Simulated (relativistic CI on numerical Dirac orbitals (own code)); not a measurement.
**Radial parameters of Cn51+**

Method of calculation: Dirac-Coulomb-Breit CI, separate exchange-only KLI orbitals for each configuration, model QED, unscaled Slater integrals (own radial code, finite nucleus).

Slater integrals F^k, G^k are unscaled and averaged over j, outside the closed core [Kr]; ζ comes from projecting the Hamiltonian with its Breit term on Σ l·s of the shell.

- 4d10.4f14.5p: ζ(5p) = 1.5045e+06 cm⁻¹; <r>(5p) = 0.4559, <r^2>(5p) = 0.2338 (bohr units).
- 4d10.4f14.5d: ζ(5d) = 153580 cm⁻¹; <r>(5d) = 0.4864, <r^2>(5d) = 0.267 (bohr units).
- 4d10.4f13.5s2: ζ(4f) = 86472 cm⁻¹; <r>(4f) = 0.2408, <r^2>(4f) = 0.06618 (bohr units).

Averages of the first 10 configurations, taken without configuration mixing, which lowers the lowest level and can move excited configurations by several eV; other configurations of the list can lie among them:

```csv
Configuration,Parity,States,Average energy above the lowest level (eV)
4d10.4f14.5s,even,2,0.2
4d10.4f14.5p,odd,6,300.6
4d10.4f14.5d,even,10,593.3
4d10.4f13.5s2,odd,14,413.4
4d10.4f14.5f,odd,14,827.1
4d10.4f14.5g,even,18,1030.4
4d10.4f12.5s.5p2,even,2730,1436.6
4d10.4f13.5s.5p,even,168,709.4
4d10.4f13.5p2,odd,210,1015.3
4d10.4f12.5s2.5p,odd,546,1135.1
```

Timing: the run behind this needed 1.9 s of wall time on one thread (processor not recorded).
